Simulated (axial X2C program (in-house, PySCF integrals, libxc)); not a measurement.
# What spin–orbit coupling does to LiDb⁺

Computed with an axial X2C code built on PySCF integrals. Spin-free means the one-electron spin-free X2C Hamiltonian; two-component (2c) means X2C with spin–orbit coupling and atomic mean-field two-electron Coulomb and Gaunt terms, so the difference of the two also holds small scalar two-electron terms. Basis: Db dyall-cv3z [15s16p12d9f4g], Li dyall-cv3z [7s8p2d] (cores contracted in-house); Gaussian nuclei, density fitting, unrestricted open shells. Masses: Db 268 u (mass number), Li 7.016 u.

Spin-free state: M_S = 3/2, Λ = 3 (beyond evenly filled blocks: σα, π+α, δ+α); fragments Db + Li+.

| level | Re (Å) | ωe (cm⁻¹) | De (eV) | μ (D) |
| --- | --- | --- | --- | --- |
| PBE0 | 2.951 | 270.9 | 0.979 | 8.06 |
| HF | 3.021 | 261.8 | 1.017 | 8.26 |
| BP86 | 2.992 | 252.7 | 0.852 | 8.42 |

Dipoles are positive if Li is the positive end and refer to the centre of mass.

Two-component determinant lowest at the distance of the search:

Ω = 3/2 (⟨Sz⟩ = -1.24, ⟨Lz⟩ = 2.74 at PBE0); fragments Db + Li+.

```csv
level,Re (Å),ωe (cm⁻¹),De (eV),μ (D)
PBE0,2.934,270.1,1.125,7.91
HF,3.033,255.7,1.120,8.14
BP86,2.975,252.3,1.023,8.32
```

Q: From the two tables, how do the constants change at the PBE0 level (2c against spin-free)?

A: At the PBE0 level Re falls by 0.017 Å and ωe falls by 0.8 cm⁻¹; De changes by 0.146 eV.

One determinant describes the state; a PBE0 search over occupations chose it and may have missed a lower one. Dissociation energies refer to the lowest single-determinant-based atoms at the same level and basis. Density functionals use the spin component along the axis (collinear). Other states lie close and PBE0, whose exact exchange favours high spin, may order them wrongly; the determinant shown need not be the ground state. The nearest other spin-free determinant of the search, M_S = 3/2, Λ = 0, lies 0.05 eV up at the distance of the search. Without a current term, density functionals place determinants with orbital angular momentum somewhat too high. The atomic limit has a lower orbital projection than the molecule and lies lower at mean-field level, so De may be about a tenth of an eV too small. With several unpaired electrons one determinant need not be a pure state. At some level and bond length an empty orbital lies below a filled one.

Run times: 6 timed runs behind this (inputs of 2 atoms) needed 2.5 to 17 s of wall time each (median 5.2 s), on one thread (processor not recorded).
